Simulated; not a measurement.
Final energies of [Ti(OH)4]+ in kcal/mol relative to the state "doublet", each level at its own relaxed geometry (unnamed code in def2-TZVP; the program runs unrestricted). A star marks a level that ends at another structure (bonds, symmetry or shape) than PBE0. A few starts can't show that the lowest structure is among them.

The multiplicity alone is fixed; the levels may sit in different spatial states of the open shells.

The structure taken as zero, at PBE0/def2-TZVP:

```xyz
9

Ti    -0.0708    -0.1167     0.2079
O      1.1562    -0.2109    -1.2207
H      1.9643     0.3174    -1.3350
O      0.5808     0.3562     1.7343
H      0.7548     0.4022     2.6798
O     -0.4364     1.3797    -0.8791
H     -0.9156     1.3869    -1.7249
O     -1.2217    -1.4009     0.1367
H     -1.8116    -2.1141     0.4010
```
Charge +1, spin multiplicity 2.

| state | ends at PBE0 as | PBE | r2SCAN | B3LYP (VWN5) | PBE0 |
|---|---|---|---|---|---|
| doublet | bonds of the start, four-coordinate with largest angles of 119° and 116° (C2) | 0.0 | 0.0 | 0.0 | 0.0 |
| quartet | bonds of the start, four-coordinate with largest angles of 131° and 131° (S4) | 86.8* | 82.7 | 78.5* | 77.1 |

* quartet, PBE: same bonds, four-coordinate with largest angles of 149° and 142° (C1); against PBE0: sorted bond angles differing by up to 19°; H–O–Ti–O torsions 33/38/44/69/70/73° against 59/70°.
* quartet, B3LYP (VWN5): same bonds, four-coordinate with largest angles of 148° and 137° (C1); against PBE0: O–Ti 1.87/1.92/1.96 against 1.91 Å; sorted bond angles differing by up to 22°; H–O–Ti–O torsions 38/42/55/69/70° against 59/70°, perhaps another electronic state.
